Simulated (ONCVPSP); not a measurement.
## neptunium: one change to an ONCV potential, before and after

```json
{
  "Element": "neptunium",
  "Generator": "ONCVPSP 4.0.1",
  "Type": "optimised norm-conserving Vanderbilt (ONCV)",
  "Functional": "PBE",
  "Relativity": "scalar-relativistic",
  "Frozen core": "[Xe] 4f14",
  "Valence charge": "25",
  "Reference configuration": "5d10 5f4 6s2 6p6 6d1 7s1.5 (charge +0.5)",
  "Partial waves": "6s+7s: rc 2.40 bohr, ncon 4, nbas 7, qcut 6.4 1/bohr, 2 projectors; 6p: rc 2.85 bohr, ncon 4, nbas 7, qcut 4.2 1/bohr, 2 projectors, debl 1.4 Ha; 5d+6d: rc 1.55 bohr, ncon 5, nbas 10, qcut 9.8 1/bohr, 2 projectors; 5f: rc 1.55 bohr, ncon 3, nbas 8, qcut 13.3 1/bohr, 2 projectors, debl 3.8 Ha",
  "Local potential": "polynomial inside 1.10 bohr (lpopt 5, dvloc0 2 Ha)",
  "Core correction": "Teter function fitted to the true core (icmod 2), fcfact 0.6"
}
```

Change: fully relativistic.

Cutoffs: the cutoffs (Ha) at which the residual kinetic energy of the hardest occupied pseudo-wave falls to 1 and 0.1 mHa per electron; they do not see the model core or the augmentation charge, which bear on the density cutoff. Errors are all-electron minus pseudo energies relative to the spin-unpolarised reference configuration.

Task: Predict the effect on cutoff, ghosts and configuration errors.

Result: The potential gets neither clearly harder nor softer (53 Ha and 61 Ha → 53 Ha and 62 Ha); both files keep a bound ghost (p, s); of the 4 tests that both files solve, the error grows in 0 and shrinks in 4 by more than 15 % and 0.3 meV (median size 5.0 → 0.2 meV).

| quantity | base | changed |
| --- | --- | --- |
| cutoff, loose | 53 Ha | 53 Ha |
| cutoff, tight | 61 Ha | 62 Ha |
| loose cutoff by channel | s 12 Ha, p 5.1 Ha, d 40 Ha, f 53 Ha | s 12 Ha, p 6.3 Ha, d 40 Ha, f 53 Ha |
| bound ghosts | s, p | s, p3/2, p1/2 |
| GHOST(+) flags under 300 eV | none | none |
| error for 5d10 5f4 6s2 6p6 6d1 7s2, meV [ΔE -2.77 → -2.77 eV] | +1.7 | 0.0 |
| error for 5d10 5f4 6s2 6p6 6d1 7s1, meV [ΔE 4.05 eV] | -2.3 | 0.0 |
| error for 5d10 5f4 6s2 6p6 6d1 7s0, meV [ΔE 16.31 → 16.31 eV] | -7.8 | +0.3 |
| error for 5d10 5f4 6s1 6p6 6d1 7s2, meV [ΔE 52.23 → 51.99 eV] | -73 | -23 |
| s: phases at 2.43 bohr within 0.05 rad from the reference energy up to (Ha; the scan ends near 5) | 4.3 | 4.4 |
| rms error of d²Exc/dni dnj with the model core, mHa | 1.20 | 3.17 |

 A true bound ghost makes a file unfit for plane-wave use even where its test errors are small: the radial tests pick states by their node count and pass the ghost by.

The phases are scanned on a grid, which can step over a narrow ghost, so a range of agreement may be shorter than given.

Run times: of two timed runs behind this, the shorter took 14 s of wall time and the longer 22 s, on one thread (processor not recorded).
